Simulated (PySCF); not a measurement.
Geometry:
| atom | x (Å) | y (Å) | z (Å) |
| --- | --- | --- | --- |
| Si1 | 3.071 | 0.324 | -0.382 |
| O2 | 1.887 | -0.555 | 0.282 |
| Si3 | 0.624 | -1.334 | 0.921 |
| C4 | -0.912 | -0.339 | 0.524 |
| C5 | -1.119 | 0.849 | -0.128 |
| C6 | -2.510 | 1.088 | -0.116 |
| C7 | -3.058 | 0.030 | 0.544 |
| O8 | -2.108 | -0.831 | 0.932 |
| H9 | 2.618 | 1.714 | -0.423 |
| H10 | 4.239 | 0.160 | 0.481 |
| H11 | 3.289 | -0.215 | -1.723 |
| H12 | 0.578 | -2.655 | 0.291 |
| H13 | 0.855 | -1.405 | 2.365 |
| H14 | -0.360 | 1.468 | -0.562 |
| H15 | -3.029 | 1.924 | -0.538 |
| H16 | -4.073 | -0.214 | 0.791 |

[PySCF 2.14: shielding tensors at PBE0/pcSseg-1 (GIAO); coordinates at the GFN2-xTB level; gas phase; a single conformation; no relativistic terms; fast rotation and ring inversion assumed for equivalent nuclei]

List the cross peaks expected in HSQC, COSY and HMBC spectra.

Answers



HSQC (one-bond C–H):
| δH | δC |
| --- | --- |
| 7.86 (H16) | 153.7 (C7) |
| 7.26 (H14) | 128.7 (C5) |
| 6.78 (H15) | 116.4 (C6) |

COSY cross peaks (H two or three bonds apart, from the bond graph; peaks can be absent where the dihedral angle is near 90°):
| δH | δH |
| --- | --- |
| 7.86 (H16) | 6.78 (H15) |
| 7.26 (H14) | 6.78 (H15) |

HMBC (two and three bonds, from the bond graph):
| δH | δC |
| --- | --- |
| 7.86 (H16) | 157.2 (C4), 128.7 (C5), 116.4 (C6) |
| 7.26 (H14) | 157.2 (C4), 153.7 (C7), 116.4 (C6) |
| 6.78 (H15) | 157.2 (C4), 153.7 (C7), 128.7 (C5) |
| 5.58 (H12/H13) | 157.2 (C4), 128.7 (C5) |

Scale: ¹H (σ = 31.72 ppm) and ¹³C (σ = 186.93 ppm) against TMS (reference shieldings calculated alike).

Shifts are as computed. Against solution values, carbons near 30 ppm lie about +3 ppm off and those near 130 ppm about +5 ppm. Of 1211 compounds with measured shifts, 218 miss one by over three times the rms of a fit or turn the order of signals round; such compounds aren't used in these exercises.

Time and hardware: the PBE0/pcSseg-1 NMR shielding run behind this (16 atoms in its input) took 80 s of wall time on one thread of Intel Xeon at 2.5 GHz, with a peak memory of 0.9 GiB. The host was shared, so the time is rough.
